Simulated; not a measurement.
The bismuth ion Bi+, 82 electrons, occupied as [Hg] 6p2. All-electron calculation, Dirac Kohn-Sham, BLYP, spin-unpolarised, spherical densities, finite nucleus; open shells fill j = l - 1/2 first; Fermi nuclear charge, rms radius 5.5211 fm. Program: a radial shooting solver on a logarithmic mesh with Libxc functionals.

X-ray form factor f0, the Fourier transform of the density (f0(0) = 82):

| sin(theta)/lambda (1/angstrom) | f0 (electrons) |
|---|---|
| 0.05 | 80.954 |
| 0.1 | 78.166 |
| 0.15 | 74.390 |
| 0.2 | 70.292 |
| 0.25 | 66.248 |
| 0.3 | 62.413 |
| 0.4 | 55.517 |
| 0.5 | 49.648 |
| 0.6 | 44.697 |
| 0.8 | 36.863 |
| 1 | 30.783 |
| 1.25 | 24.811 |
| 1.5 | 20.455 |
| 2 | 15.528 |

Timing: the run behind this took 0.19 s of wall time on one thread (processor not recorded).
